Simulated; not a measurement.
C4H4CuO10²⁻ (relaxed from a model of trans-[Cu(H2O)2(ox)2]2-, whose bonding it doesn't keep). Total charge -2; doublet. Geometry r2SCAN-D4/def2-SVP.

Cartesian coordinates in Å:
```
C -1.299 0.060 2.434
C -0.172 -1.029 2.555
C 1.300 -0.057 -2.426
C 0.173 1.031 -2.547
Cu -0.003 -0.003 0.001
O 1.474 1.703 1.614
O -1.474 -1.707 -1.635
O -1.255 0.740 1.326
O -2.103 0.234 3.342
O -0.076 -1.723 3.559
O 0.624 -1.076 1.527
O 1.250 -0.743 -1.322
O 2.109 -0.226 -3.331
O 0.081 1.731 -3.549
O -0.629 1.072 -1.524
H 1.570 0.738 1.712
H 0.502 1.772 1.598
H -0.502 -1.774 -1.610
H -1.570 -0.741 -1.725
```

Single mean-field runs in def2-TZVP are fitted with def2-universal-jkfit. A multiply charged anion in the gas phase is held together partly by the finite basis. At PBE-D4/def2-SVP, PBE-D4/def2-TZVP, r2SCAN-D4/def2-TZVP, PBE0-D4/def2-SVP the highest occupied level of the charge -2 doublet lies above zero (up to 2.56 eV). It is a level of α spin, whose loss leaves a singlet; that state wasn't run at this geometry and level. The electron is either unbound and held by the finite basis, or the level is raised by self-interaction error. In the doublet geometry the species has come apart into loosely held pieces. No other spin state of charge -2 was run. Another isomer (doublet) lies 0.32 eV lower at PBE0-D4/def2-TZVP; other spin states weren't run for this one.

Question: Estimate the α-spin orbital energies around the gap (eV) with PBE-D4/def2-SVP, PBE-D4/def2-TZVP, r2SCAN-D4/def2-TZVP, PBE0-D4/def2-SVP, CAM-B3LYP-D4/def2-TZVP.

Answer: 
```
orbital  PBE-D4/def2-SVP  PBE-D4/def2-TZVP  r2SCAN-D4/def2-TZVP  PBE0-D4/def2-SVP  CAM-B3LYP-D4/def2-TZVP
 HOMO−5             1.03              0.45                -0.07             -1.16                   -3.05
 HOMO−4             1.05              0.48                -0.01             -1.02                   -2.91
 HOMO−3             1.33              0.75                 0.36             -0.57                   -2.53
 HOMO−2             1.81              1.19                 0.88              0.01                   -1.98
 HOMO−1             1.84              1.25                 0.90              0.06                   -1.94
   HOMO             2.56              2.03                 1.46              0.19                   -1.70
   LUMO             5.45              4.82                 4.91              6.28                    6.89
 LUMO+1             5.57              4.95                 5.04              6.40                    7.04
 LUMO+2             6.72              6.03                 6.50              7.31                    7.34
 LUMO+3             8.46              7.34                 7.82              9.30                    8.96
 LUMO+4             8.92              8.28                 8.70             10.14                   10.00
 LUMO+5             8.97              8.31                 8.78             10.21                   10.08
 β HOMO             1.93              1.35                 0.99              0.11                   -1.90
 β LUMO             3.47              2.97                 3.04              4.42                    5.18
```

Wall times with 19 atoms in the input: PBE-D4/def2-SVP single point, 7 s; CAM-B3LYP-D4/def2-TZVP single point, 11 s; PBE-D4/def2-TZVP single point, 11 s; r2SCAN-D4/def2-TZVP single point, 12 s; PBE0-D4/def2-SVP single point, 12 s. They ran on one NVIDIA H100 GPU, with 2 threads of AMD EPYC 7R13. Launch command: `dft run in.yaml --threads 2 --pin off --events-out ev --progress --plain --max-ram 32768MiB --backend cuda --devices 0, --max-vram 18GiB`. The times give a sense of scale, and aren't a controlled comparison. The hosts and some GPUs were shared, so the times are rough. The program was a development build.
